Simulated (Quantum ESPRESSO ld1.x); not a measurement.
The numbers below are computed, except where a source is named.
Po48+, configuration [Kr].

Level of theory: Dirac Kohn-Sham, BLYP, spin-unpolarised, spherical densities, point nucleus (ld1.x of Quantum ESPRESSO 7.5).

Energy parts (hartree):
total: -20620.73
kinetic: 24523.23
electron-nucleus: -48924.96
Hartree: 4090.86
exchange-correlation: -309.86

Orbitals (lengths in bohr, moments of r in powers of bohr; <r^-3> diverges for s and p1/2; r(max) is where P^2 peaks):
| orbital | occ. | eigenvalue (hartree) | <r> | r(max) | <r^-3> | small-component weight |
|---|---|---|---|---|---|---|
| 1s1/2 | 2 | -3512.86 | 0.01553 | 0.0094 | - | 1.03e-01 |
| 2s1/2 | 2 | -707.611 | 0.06458 | 0.055 | - | 2.40e-02 |
| 2p1/2 | 2 | -683.764 | 0.05286 | 0.041 | - | 2.41e-02 |
| 2p3/2 | 4 | -593.329 | 0.06200 | 0.048 | 25520 | 2.10e-02 |
| 3s1/2 | 2 | -236.791 | 0.1659 | 0.155 | - | 8.33e-03 |
| 3p1/2 | 2 | -226.309 | 0.1564 | 0.144 | - | 8.27e-03 |
| 3p3/2 | 4 | -205.317 | 0.1721 | 0.159 | 6318 | 7.42e-03 |
| 3d3/2 | 4 | -188.701 | 0.1489 | 0.124 | 1114 | 7.27e-03 |
| 3d5/2 | 6 | -184.220 | 0.1536 | 0.128 | 900.7 | 7.04e-03 |
| 4s1/2 | 2 | -111.132 | 0.3337 | 0.329 | - | 3.64e-03 |
| 4p1/2 | 2 | -106.542 | 0.3292 | 0.324 | - | 3.57e-03 |
| 4p3/2 | 4 | -99.6523 | 0.3522 | 0.348 | 2139 | 3.30e-03 |

The highest occupied level is 4p3/2 at -2711.7 eV. For comparison, the ionisation energy in NIST's Atomic Spectra Database is 2740 eV (theoretical). In exact Kohn-Sham theory the highest level is minus the ionisation energy; the functional's error, spin-orbit coupling or QED terms that a run lacks, the filling of open shells and the uncertainty of a tabulated value can all part the two. The density falls to 0.001 e/bohr^3 at r = 0.90 bohr. Summed over all electrons, <r^2> = 1.621 bohr^2, which gives a Langevin (diamagnetic) susceptibility term of -1.28 x 10^-6 cm^3/mol.

Run time: the calculation behind this took 1.1 s on one thread (processor not recorded).
